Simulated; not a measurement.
Species: V+. Configuration: [Ne] 3s1.5 3p6 3d4 4s0.5 (fractional occupations, a model configuration). Method: Dirac Kohn-Sham, LDA (Slater exchange, VWN5 correlation), spin-unpolarised, spherical densities, finite nucleus; open shells fill j = l - 1/2 first; Fermi nuclear charge, rms radius 3.6002 fm; computed with a radial shooting solver on a logarithmic mesh with Libxc functionals.

Radial electron density D(r) = 4 pi r^2 rho(r):

r (bohr)  D(r) (e/bohr)
0.00657           3.463
0.008624          5.388
0.01132           8.140
0.01498           11.96
0.01966           16.52
0.0258            21.37
0.03414           25.55
0.04481           27.38
0.0593            26.11
0.07783           22.84
0.1022            20.79
0.1352            22.99
0.1774            27.83
0.2329            29.15
0.3081            22.58
0.4045            13.23
0.5351            9.238
0.7024            10.90
0.922             11.17
1.22              7.555
1.601             3.630
2.119             1.449
2.781            0.6251
3.65             0.2504
4.83            0.06486
6.339          0.009045
8.321         0.0005261

D(r) has 3 maxima, at r = 0.0463, 0.215, 0.824 bohr, and minima at 0.104, 0.539 bohr, inside which lie 2.14, 10.59 electrons.

The run behind this took 0.1 s of wall time on one thread (processor not recorded).
